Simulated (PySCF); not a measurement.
GeSe, SMILES [Se]=[Ge] (connectivity only; charge and spin as stated), neutral, multiplicity 1. Heavy atoms are numbered as in [Ge:1]=[Se:2].

The structure is a stationary point at PBE0-D3(BJ)/def2-TZVP.

Calculation: CAM-B3LYP/def2-TZVPD run with PySCF.

Mulliken values depend strongly on the basis, most of all with diffuse functions as here. ESP charges are fitted to the potential on shells at 1.4 to 2.0 van der Waals radii. Atomic charges (e), one atom of each kind:

```csv
atom,Mulliken,ESP fit,meta-Löwdin,IAO
Ge1,0.25,0.21,[?],0.26
Se2,-0.25,-0.21,[?],-0.26
```

Task: Fill in the missing entries. (Estimate from the structure and the level; the computed values follow.)

Result: 
- Ge1, meta-Löwdin: 0.25
- Se2, meta-Löwdin: -0.25
